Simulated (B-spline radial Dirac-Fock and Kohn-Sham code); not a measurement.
# Cross section and asymmetry of the 7s subshell of Lr

System: the free lawrencium atom, 1s2 2s2 2p6 3s2 3p6 3d10 4s2 4p6 4d10 4f14 5s2 5p6 5d10 5f14 6s2 6p6 7s2 7p1. The computed 7s threshold is 7.99 eV; without correlation, outer thresholds are uncertain by 1 to 2 eV. With an open shell the threshold is an average over the terms of the final ion.

Calculated with a radial finite-basis atomic code, using Dirac-Hartree-Slater photoionisation with all multipoles and Dirac-Fock thresholds. Interchannel coupling and autoionising resonances are not included, so magnitudes near threshold are approximate.

Question: How do σ and β run from threshold to 400 eV kinetic energy?

Answer: The cross section shows no minimum in this range. It is largest at the lowest energy, 3.47 Mb. β ranges from -0.78 (at 83.7 eV) to 1.17.

```
kinetic energy (eV)   σ (Mb)      β
                1.5     3.47   1.17
                1.9     3.25   1.15
                2.3     2.99   1.12
                2.9     2.69   1.08
                3.7     2.36   1.03
                4.6     2.01   0.97
                5.7     1.66   0.90
                7.2     1.31   0.81
                9.0     1.00   0.69
               11.2    0.734   0.56
               14.0    0.520   0.39
               17.5    0.356   0.21
               21.9    0.238   0.00
               27.4    0.155  -0.21
               34.2    0.100  -0.40
               42.8   0.0645  -0.57
               53.5   0.0420  -0.70
               66.9   0.0291  -0.76
               83.7   0.0204  -0.78
              104.7   0.0137  -0.75
              130.9  0.00928  -0.60
              163.6  0.00661  -0.38
              204.6  0.00481  -0.25
              255.8  0.00350  -0.08
              319.9  0.00255   0.20
              400.0  0.00187   0.40
```
